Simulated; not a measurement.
Harmonic frequencies (cm⁻¹) at PBE0-D4/def2-TZVPD from the program: 1169, 1169, 1190, 1431, 1431, 1455, 2499, 2499, 2616.

Question: Which molecule is it?
A. `[Cl][Ga-]([Cl])([Cl])[Cl]`
B. `[NH4+]`
C. `C[O-]`
D. `[OH3+]`

Answer: C.

Wall times of runs on species here: PBE0-D4/def2-TZVPD vibrational analysis (2 runs), 8 to 73 s each. They ran on 2 threads (processor not recorded), plus one NVIDIA H100 GPU for one of the runs. Some shared GPUs; development build.
